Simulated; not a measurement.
Starting geometry of a relaxation: ZnF2 (intended: bonds Zn1–F2, Zn1–F3), all coordinates scaled by 1.25.

```xyz
3

Zn     0.0000     0.0000     0.0000
F     -0.2635     1.5685    -1.3782
F      0.2635    -1.5685     1.3782
```
Charge 0, spin multiplicity 3.

Method: PBE/def2-TZVP, unrestricted.

After 4 energy evaluations the energy has fallen by 0.45 kcal/mol and the intended bonds are there. The end point (D∞h): saddle of order 2, 86i, 84i cm⁻¹. The lowest imaginary mode moves mainly F2, F3, Zn1. The symmetry of the start probably held the run here.
Displaced along the imaginary mode, the structure relaxes by a further 17.9 kcal/mol and now the bonds are those of the previous point (now against before: F–Zn 1.99 against 2.04 Å; sorted bond angles differing by up to 118°, perhaps another electronic state). The end point (C2v): minimum.

Final geometry:
```xyz
3

Zn     0.0000     0.6865     0.7813
F     -0.1293     0.3325    -1.1733
F      0.1293    -1.2064     0.1789
```

At the end point <S²> = 2.00. The multiplicity was held at 3; other spin states were not computed. This triplet is an excited state: ground-state ZnF2 is a linear closed-shell singlet, and the linear saddle and bent minimum found here belong to the triplet. Bonds are judged by distance (1.2 times the sum of covalent radii, 1.32 for bridging hydrogen, 1.5 where pieces are held stiffly; atoms across a flat four-ring of two O, N, S or halogen bridges, and doubly bridged s-block atoms, are not joined).
